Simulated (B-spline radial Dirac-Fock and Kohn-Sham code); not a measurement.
## Photoemission from Rf³⁺ at 4510 eV, detector at θ = 54.7°, φ = 180°

System: Rf³⁺ in the configuration [Rn] 5f14 7s1 (predicted ground configuration). These are calculated numbers from a radial B-spline solver; the model is Dirac-Hartree-Slater photoionisation with a Latter tail; cross sections with all multipoles, angular parameters from the dipole term and its interference with E2. Thresholds are orbital energies of the model. For linearly polarised light dσ/dΩ = σ/(4π) [1 + β P₂(cos θ) + (δ + γ cos²θ) sin θ cos φ], with θ from the polarisation vector and φ the angle between the beam and the projection of the electron momentum on the plane normal to the polarisation. The dipole factor is 1 + βP₂ and the non-dipole term is the rest of the bracket. Open shells are filled statistically over j.

The run's input, task.json:

```json
{"items": [{
  "Z": 104,
  "q": 3,
  "cfg": [[1, 0, 2], [2, 0, 2], [2, 1, 6], [3, 0, 2], [3, 1, 6], [3, 2, 10], [4, 0, 2], [4, 1, 6], [4, 2, 10], [4, 3, 14], [5, 0, 2], [5, 1, 6], [5, 2, 10], [5, 3, 14], [6, 0, 2], [6, 1, 6], [7, 0, 1]],
  "A": 267,
  "rrms": 5.9532,
  "do": "xps",
  "hv": [53.4, 61.6, 82.5, 91.3, 93.2, 98.3, 155.0, 200, 245.0, 300, 400, 509.0, 577.0, 600, 715.0, 727.0, 1190.0, 1486.9, 2060.0, 2300.0, 2700.0, 3500.0, 4000, 4510.0, 4930.0, 5190.0, 5414.7, 6460.0, 6540.0, 15000]
}]}
```

Command: `python xray2_run.py task.json out`

```csv
subshell,threshold (eV),σ (kb),β,γ,δ,dipole factor,non-dipole term,dσ/dΩ (kb/sr)
4s,2268.0,6.57,1.39,1.07,0.000,1.001,-0.292,0.371
4p1/2,2065.3,7.63,1.46,0.72,-0.016,1.001,-0.182,0.497
4p3/2,1585.3,25.2,1.40,0.15,-0.004,1.001,-0.037,1.94
4d3/2,1263.7,30.9,1.23,-0.06,0.032,1.001,-0.009,2.44
4d5/2,1180.2,42.2,1.36,0.00,0.027,1.001,-0.022,3.29
4f5/2,755.3,21.5,1.09,0.57,0.151,1.001,-0.280,1.23
4f7/2,731.3,26.2,1.06,0.62,0.152,1.001,-0.292,1.48
5s,565.8,2.23,1.48,0.74,-0.005,1.001,-0.198,0.143
5p1/2,478.8,2.50,1.65,0.34,-0.026,1.001,-0.072,0.185
5p3/2,349.3,7.02,1.54,0.04,-0.006,1.001,-0.005,0.557
5d3/2,221.1,6.84,1.37,0.01,0.036,1.001,-0.033,0.527
5d5/2,202.0,9.14,1.43,0.10,0.029,1.001,-0.050,0.692
5f5/2,56.79,2.92,1.12,0.64,0.142,1.001,-0.290,0.165
5f7/2,53.53,3.49,1.08,0.68,0.143,1.001,-0.303,0.194
6s,113.0,0.498,1.51,0.67,-0.006,1.001,-0.179,0.0326
6p1/2,85.15,0.482,1.68,0.28,-0.026,1.001,-0.055,0.0363
6p3/2,62.71,1.15,1.56,0.02,-0.005,1.001,-0.001,0.0916
7s,31.52,0.0382,1.51,0.66,-0.006,1.001,-0.175,0.00251
```
